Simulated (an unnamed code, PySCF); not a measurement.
Species: C2HCl2F2, net charge 0, doublet state. It need not be the lowest isomer of its formula. 
Structure (B3LYP-D3(BJ)/def2-TZVP (unnamed code) minimum search):
```xyz
7

C     -1.1571     0.0666    -0.3312
F     -1.7710    -0.8928    -1.0133
F     -1.6445     0.1743     0.8906
C      0.3170     0.1063    -0.4927
Cl     1.1054    -1.3186     0.3148
Cl     0.9658     1.6362     0.1317
H      0.5688     0.0311    -1.5443
```
Charge 0, spin multiplicity 2.

Total electronic energies in hartree. Cores are frozen in the correlated levels unless marked. Open shells are spin-unrestricted. No spin-orbit coupling. No relativistic terms. CBS marks a two-point X^-3 extrapolation of the correlation energy; Hartree-Fock from the larger set. [CCSD(T)-MP2]/basis is that difference in the basis named.

```json
[
 {"level": "HF/6-31G", "program": "unnamed code", "energy (Eh)": "-1193.94942"},
 {"level": "HF/cc-pV(Q+d)Z", "program": "unnamed code", "energy (Eh)": "-1194.30569"},
 {"level": "BLYP-D3(BJ)/def2-TZVPD", "program": "unnamed code + dftd3", "energy (Eh)": "-1196.94765"},
 {"level": "B3LYP-D3(BJ)/def2-TZVPD", "program": "unnamed code + dftd3", "energy (Eh)": "-1197.01635"},
 {"level": "PBE0-D4/def2-TZVP", "program": "unnamed code + dftd4", "energy (Eh)": "-1196.40209"},
 {"level": "PBE0/def2-QZVPP", "program": "unnamed code", "energy (Eh)": "…"},
 {"level": "TPSSh/def2-TZVPD", "program": "PySCF", "energy (Eh)": "-1197.00562"},
 {"level": "r2SCAN0/def2-TZVPD", "program": "unnamed code", "energy (Eh)": "-1196.75263"},
 {"level": "HSE06-D3(BJ)/def2-TZVPD", "program": "unnamed code + dftd3", "energy (Eh)": "-1196.37642"},
 {"level": "HSE06-D4/def2-TZVPD", "program": "unnamed code + dftd4", "energy (Eh)": "-1196.37742"},
 {"level": "CAM-B3LYP-D3(BJ)/def2-TZVPD", "program": "unnamed code + dftd3", "energy (Eh)": "-1196.92637"},
 {"level": "CAM-B3LYP/def2-TZVPD", "program": "unnamed code", "energy (Eh)": "-1196.92107"},
 {"level": "wB97X-V/def2-TZVPD", "program": "unnamed code", "energy (Eh)": "-1196.75264"},
 {"level": "RPA@PBE/cc-pV(Q+d)Z", "program": "unnamed code", "energy (Eh)": "-1196.25998"},
 {"level": "MP2/6-31G", "program": "unnamed code", "energy (Eh)": "-1194.43463"},
 {"level": "MP2/6-31G*", "program": "unnamed code", "energy (Eh)": "-1194.92740"},
 {"level": "RI-MP2/cc-pV(Q+d)Z", "program": "unnamed code", "energy (Eh)": "-1195.58214"},
 {"level": "SCS-MP2/cc-pV(D+d)Z", "program": "unnamed code", "energy (Eh)": "-1195.01068"},
 {"level": "CCSD/cc-pV(D+d)Z", "program": "unnamed code", "energy (Eh)": "-1195.08702"},
 {"level": "CCSD/cc-pV(T+d)Z", "program": "unnamed code", "energy (Eh)": "-1195.48813"},
 {"level": "CCSD(T)/STO-3G", "program": "unnamed code", "energy (Eh)": "-1180.75839"},
 {"level": "CCSD(T)/6-31G", "program": "unnamed code", "energy (Eh)": "-1194.47153"},
 {"level": "RI-MP2/CBS(cc-pV(T+d)Z,cc-pV(Q+d)Z)+[CCSD(T)-MP2]/cc-pV(T+d)Z", "program": "unnamed code", "energy (Eh)": "-1195.7471"}
]
```

**Question.** What belongs in the gaps?

**Answer.** 
- PBE0/def2-QZVPP, energy (Eh): -1196.43781
